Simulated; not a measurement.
Mo2+, configuration [Kr] 4d3 4f1 (not the ground configuration).

Method: scalar-relativistic Kohn-Sham, r2SCAN, spin-unpolarised, spherical densities, finite nucleus; meta-GGA in the generalised Kohn-Sham scheme; Fermi nuclear charge, rms radius 4.4091 fm; computed with a radial shooting solver on a logarithmic mesh with Libxc functionals.

Energy parts (eV):
part                       energy
total                 -110141.849
kinetic                113570.053
electron-nucleus      -264385.582
Hartree                 44022.051
exchange-correlation    -3348.371

Orbitals (lengths in bohr, moments of r in powers of bohr; <r^-3> diverges for s and p1/2; r(max) is where P^2 peaks):
orbital  occ.  eigenvalue (eV)   r(max)   <r^-3>
1s          2        -19893.23  0.02287        -
2s          2        -2845.429   0.1295        -
2p          6        -2544.115   0.1036     2552
3s          2        -512.3311   0.3830        -
3p          6        -412.6128   0.3768    425.8
3d         10        -250.9038   0.3234    56.29
4s          2         -92.5287   0.9876        -
4p          6         -65.5056    1.065    61.75
4d          3         -27.1119    1.307    4.975
4f          1          -6.1340    4.912  0.02264

The highest occupied level is 4f at -6.134 eV. Summed over all electrons, <r^2> = 60.04 bohr^2, which gives a Langevin (diamagnetic) susceptibility term of -47.6 x 10^-6 cm^3/mol. The density falls to 0.001 e/bohr^3 at r = 4.09 bohr. The electron density at the nucleus is 9.262e+04 e/bohr^3 (large components only).

Run on one thread of a shared host, so times are rough (Arm Neoverse V2): 0.09 s of CPU time, 0.09 s wall, 12 iterations on 2198 mesh points.
